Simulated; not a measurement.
The numbers below are computed, except where a source is named.
All-electron atom: the rhodium ion Rh4+ in [Kr] 4d(up 3, down 2) (spins set by hand, not the high-spin state).

Level of theory: scalar-relativistic Kohn-Sham, SCAN, spin-polarised, spherical densities, finite nucleus; meta-GGA in the generalised Kohn-Sham scheme; Fermi nuclear charge, rms radius 4.4945 fm (a radial shooting solver on a logarithmic mesh with Libxc functionals).

Energy parts (Ry):
| part | energy |
|---|---|
| total | -9562.28045 |
| kinetic | 9903.88171 |
| electron-nucleus | -22918.53576 |
| Hartree | 3727.63521 |
| exchange-correlation | -275.26162 |

Orbitals (lengths in bohr, moments of r in powers of bohr; r(90%) holds 90 % of the orbital's charge):
orbital  occ.  eigenvalue (Ry)  r(90%)     <r^2>
1s up       1        -1700.767  0.0585  0.001439
1s down     1        -1700.766  0.0585  0.001439
2s up       1        -251.1054   0.219   0.02372
2s down     1        -251.0890   0.219   0.02371
2p up       3        -225.2098   0.201   0.01870
2p down     3        -225.1968   0.201   0.01870
3s up       1        -48.59869   0.574    0.1737
3s down     1        -48.59228   0.574    0.1737
3p up       3        -40.00472   0.587    0.1765
3p down     3        -39.99618   0.587    0.1765
3d up       5        -26.33900   0.587    0.1637
3d down     5        -26.32308   0.587    0.1637
4s up       1        -10.15429    1.40     1.061
4s down     1        -10.07403    1.40     1.059
4p up       3         -7.67640    1.54     1.263
4p down     3         -7.59208    1.54     1.261
4d up       3         -4.05070    1.98     1.972
4d down     2         -3.96588    1.99     1.986

The highest occupied level is 4d down at -53.959 eV. The density falls to 0.001 e/bohr^3 at r = 2.96 bohr.

The run behind this took 0.24 s of wall time on one thread (processor not recorded).
